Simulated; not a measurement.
The numbers below are computed, except where a source is named.
All-electron atom: Np3+ in [Rn] 5f4 (the NIST ground configuration).

Level of theory: scalar-relativistic Kohn-Sham, PBE, spin-polarised, spherical densities, point nucleus; open shells are filled with parallel spins first (spin-orbit coupling, left out, can overturn this in heavy ions) (a radial shooting solver on a logarithmic mesh with Libxc functionals).

Energy parts (eV):
part                       energy
total                  -782763.69
kinetic                 926275.74
electron-nucleus      -1984571.59
Hartree                 288611.66
exchange-correlation    -13079.51

Orbitals (lengths in bohr, moments of r in powers of bohr):
| orbital | occ. | eigenvalue (eV) | <r^2> |
|---|---|---|---|
| 1s up | 1 | -119253.2 | 0.0002532 |
| 1s down | 1 | -119253.2 | 0.0002532 |
| 2s up | 1 | -22408.92 | 0.003780 |
| 2s down | 1 | -22408.91 | 0.003780 |
| 2p up | 3 | -18534.66 | 0.003405 |
| 2p down | 3 | -18534.66 | 0.003405 |
| 3s up | 1 | -5696.131 | 0.02422 |
| 3s down | 1 | -5695.745 | 0.02422 |
| 3p up | 3 | -4624.253 | 0.02611 |
| 3p down | 3 | -4623.849 | 0.02611 |
| 3d up | 5 | -3713.770 | 0.02177 |
| 3d down | 5 | -3713.457 | 0.02176 |
| 4s up | 1 | -1479.046 | 0.1116 |
| 4s down | 1 | -1478.794 | 0.1116 |
| 4p up | 3 | -1129.274 | 0.1307 |
| 4p down | 3 | -1129.067 | 0.1307 |
| 4d up | 5 | -783.8655 | 0.1425 |
| 4d down | 5 | -783.6387 | 0.1425 |
| 4f up | 7 | -419.7542 | 0.1411 |
| 4f down | 7 | -419.3856 | 0.1410 |
| 5s up | 1 | -349.3691 | 0.4766 |
| 5s down | 1 | -348.0925 | 0.4749 |
| 5p up | 3 | -240.9543 | 0.6082 |
| 5p down | 3 | -239.2323 | 0.6054 |
| 5d up | 5 | -128.4945 | 0.8451 |
| 5d down | 5 | -126.3096 | 0.8408 |
| 5f up | 4 | -28.0078 | 2.160 |
| 5f down | 0 | -25.7152 | 2.268 |
| 6s up | 1 | -73.9147 | 2.271 |
| 6s down | 1 | -71.5997 | 2.300 |
| 6p up | 3 | -47.4000 | 3.379 |
| 6p down | 3 | -45.6000 | 3.461 |

The highest occupied level is 5f up at -28.008 eV. For comparison, the ionisation energy in NIST's Atomic Spectra Database is 33.8 eV (semi-empirical). In exact Kohn-Sham theory the highest level is minus the ionisation energy, but local and semilocal functionals leave it too shallow, through self-interaction and a potential that decays too fast; potentials with the right tail come closer. Summed over all electrons, <r^2> = 51.61 bohr^2, which gives a Langevin (diamagnetic) susceptibility term of -40.9 x 10^-6 cm^3/mol. Spin moment in Bohr magnetons: 4.

Cost: the calculation behind this needed 0.39 s of wall time on one thread (processor not recorded).
